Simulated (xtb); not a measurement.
xtb input (GFN2-xTB):

```bash
xtb mol.xyz --gfn 2 --sp --chrg 0 --uhf 0
```
mol.xyz:
```
2

Ba    -0.00000000    -0.00000000    -0.24333519
O      0.00000000     0.00000000     1.70334633
```

End of the output:

```
         :::::::::::::::::::::::::::::::::::::::::::::::::::::
         ::                     SUMMARY                     ::
         :::::::::::::::::::::::::::::::::::::::::::::::::::::
         :: total energy              -4.452254919314 Eh    ::
         :: gradient norm              0.050744647003 Eh/a0 ::
         :: HOMO-LUMO gap              0.839539955518 eV    ::
         ::.................................................::
         :: SCC energy                -4.463528563234 Eh    ::
         :: -> isotropic ES            0.094107729691 Eh    ::
         :: -> anisotropic ES          0.010566592392 Eh    ::
         :: -> anisotropic XC         -0.002606437297 Eh    ::
         :: -> dispersion             -0.000827158407 Eh    ::
         :: repulsion energy           0.011273643921 Eh    ::
         :: add. restraining           0.000000000000 Eh    ::
         :: total charge               0.000000000000 e     ::
         :::::::::::::::::::::::::::::::::::::::::::::::::::::

           -------------------------------------------------
          |                Property Printout                |
           -------------------------------------------------

    * Orbital Energies and Occupations

         #    Occupation            Energy/Eh            Energy/eV
      -------------------------------------------------------------
         1        2.0000           -0.5888477             -16.0234
         2        2.0000           -0.3912713             -10.6470
         3        2.0000           -0.3867754             -10.5247
         4        2.0000           -0.3867754             -10.5247 (HOMO)
         5        0.0000           -0.3559229              -9.6852 (LUMO)
         6                         -0.1894549              -5.1553
         7                         -0.1894549              -5.1553
         8                         -0.0831988              -2.2640
         9                         -0.0235326              -0.6404
        10                         -0.0235326              -0.6404
        11                          0.0625047               1.7008
        12                          0.0625047               1.7008
        13                          0.3199707               8.7068
      -------------------------------------------------------------
                  HL-Gap            0.0308525 Eh            0.8395 eV
             Fermi-level           -0.3710178 Eh          -10.0959 eV

     #   Z          covCN         q      C6AA      α(0)
     1  56 Ba       0.652     0.511  4155.337   292.091
     2   8 O        0.652    -0.511    24.135     6.580

 Mol. C6AA /au·bohr⁶  :       4577.443645
 Mol. C8AA /au·bohr⁸  :    1317937.919073
 Mol. α(0) /au        :        298.671795

Wiberg/Mayer (AO) data.
largest (>0.10) Wiberg bond orders for each atom

 ---------------------------------------------------------------------------
     #   Z sym  total        # sym  WBO       # sym  WBO       # sym  WBO
 ---------------------------------------------------------------------------
     1  56 Ba   1.882 --     2 O    1.882
     2   8 O    1.882 --     1 Ba   1.882
 ---------------------------------------------------------------------------

Topologies differ in total number of bonds
Writing topology from bond orders to xtbtopo.mol

molecular dipole:
                 x           y           z       tot (Debye)
 q only:        0.000       0.000      -1.881
   full:        0.000       0.000      -2.703       6.871
molecular quadrupole (traceless):
                xx          xy          yy          xz          yz          zz
 q only:        2.595       0.000       2.595       0.000       0.000      -5.189
  q+dip:        2.804       0.000       2.804      -0.000      -0.000      -5.607
   full:        3.767      -0.000       3.767       0.000       0.000      -7.534

           -------------------------------------------------
          | TOTAL ENERGY               -4.452254919314 Eh   |
          | GRADIENT NORM               0.050744647003 Eh/α |
          | HOMO-LUMO GAP               0.839539955518 eV   |
Note: The following floating-point exceptions are signalling: IEEE_UNDERFLOW_FLAG IEEE_DENORMAL
normal termination of xtb
           -------------------------------------------------

------------------------------------------------------------------------
------------------------------------------------------------------------
 total:
 SCF:
```
